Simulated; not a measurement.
Species: Fl I. Configuration: [Rn] 5f14 6d10 7s2 7p2 (a chosen configuration; the ground configuration is not known). All-electron calculation, Dirac Kohn-Sham, LDA (Slater exchange, Perdew-Wang correlation), spin-unpolarised, spherical densities, finite nucleus; open shells are shared between the two j in proportion to 2j + 1; Fermi nuclear charge, rms radius 6.1 fm (estimated from 0.836 A^(1/3) + 0.57 fm). Program: a radial shooting solver on a logarithmic mesh with Libxc functionals.

Normalised radial functions P(r) = r R(r) (large component), r in bohr:

| r | 5f7/2 | 7s1/2 | 6d5/2 |
|---|---|---|---|
| 0.002663 | 0.0000 | 0.0784 | 0.0003 |
| 0.003697 | 0.0000 | 0.0753 | 0.0007 |
| 0.005132 | 0.0000 | 0.0627 | 0.0016 |
| 0.007124 | 0.0002 | 0.0371 | 0.0039 |
| 0.00989 | 0.0005 | -0.0029 | 0.0090 |
| 0.01373 | 0.0018 | -0.0528 | 0.0200 |
| 0.01906 | 0.0055 | -0.0969 | 0.0423 |
| 0.02646 | 0.0164 | -0.1065 | 0.0824 |
| 0.03673 | 0.0458 | -0.0515 | 0.1434 |
| 0.05099 | 0.1160 | 0.0620 | 0.2104 |
| 0.07078 | 0.2594 | 0.1492 | 0.2315 |
| 0.09825 | 0.4900 | 0.0820 | 0.1278 |
| 0.1364 | 0.7299 | -0.1250 | -0.1146 |
| 0.1893 | 0.7473 | -0.1882 | -0.3101 |
| 0.2628 | 0.2836 | 0.0813 | -0.1635 |
| 0.3649 | -0.5794 | 0.2786 | 0.2773 |
| 0.5025 | -1.2552 | -0.0331 | 0.4476 |
| 0.6975 | -1.2810 | -0.4077 | -0.0013 |
| 0.9683 | -0.7999 | -0.1402 | -0.6542 |
| 1.344 | -0.3181 | 0.5008 | -0.9084 |
| 1.866 | -0.0780 | 0.8024 | -0.7081 |
| 2.59 | -0.0108 | 0.6203 | -0.3714 |
| 3.596 | -0.0007 | 0.2899 | -0.1336 |
| 4.992 | 0.0000 | 0.0808 | -0.0309 |
| 6.929 | 0.0000 | 0.0119 | -0.0040 |
| 9.619 | 0.0000 | 0.0007 | -0.0002 |
| 13.35 | 0.0000 | 0.0000 | 0.0000 |

5f7/2: eigenvalue -93.626 eV, 1 radial node at r = 0.295 bohr, <r> = 0.683 bohr, 90 % of the charge inside 1.02 bohr. 7s1/2: eigenvalue -15.447 eV, 6 radial nodes at r = 0.00969, 0.0431, 0.113, 0.243, 0.492, 1.04 bohr, <r> = 2.18 bohr, 90 % of the charge inside 3.16 bohr. 6d5/2: eigenvalue -15.350 eV, 3 radial nodes at r = 0.118, 0.299, 0.697 bohr, <r> = 1.60 bohr, 90 % of the charge inside 2.40 bohr.

Timing: the calculation behind this took 0.16 s of wall time on one thread (processor not recorded).
